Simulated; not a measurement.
Neutral dubnium inside a hard spherical wall (all orbitals vanish at R), configuration held at [Rn] 5f14 6d3 7s2 and not refilled when levels cross. Calculated with a radial shooting solver on a logarithmic mesh with Libxc functionals: scalar-relativistic Kohn-Sham, PBE, spin-unpolarised, spherical densities, finite nucleus; Fermi nuclear charge, rms radius 5.96 fm (estimated from 0.836 A^(1/3) + 0.57 fm). Eigenvalues in eV, with the zero of energy where the potential of the charges vanishes at infinity; a dash marks a level that is unbound or too diffuse for the functional's potential to be trusted. A positive occupied level is held by the wall or, in an anion where self-interaction has pushed it up, behind a barrier. The pressure on the wall is -dE/dV.

R (bohr)	E (hartree)	kinetic (hartree)	e(6p)	e(5f)	e(7s)	e(6d)	e(7p, empty)	e(7d, empty)	pressure (GPa)
free	-39448.2252	49650.049	-36.900	-23.494	-6.372	-2.928	-1.200	-	0
20	-39448.2252	49650.049	-36.900	-23.494	-6.372	-2.928	-1.200	-	< 0.0001
10	-39448.2245	49650.055	-36.834	-23.427	-6.326	-2.872	-0.988	3.006	0.0176
4	-39447.5038	49653.455	-28.752	-14.723	3.810	5.560	17.276	39.504	140
3	-39445.0791	49663.764	-18.260	-2.878	27.007	19.925	52.965	90.841	1360
2	-39425.2286	49742.590	31.550	44.491	156.76	90.533	220.93	296.14	32100
1.5	-39360.8397	49973.034	157.63	132.23	450.74	256.03	565.87	680.85	273000

Run times: 7 timed runs behind this took 0.17 to 0.21 s of wall time each (median 0.19 s), on one thread (processor not recorded).
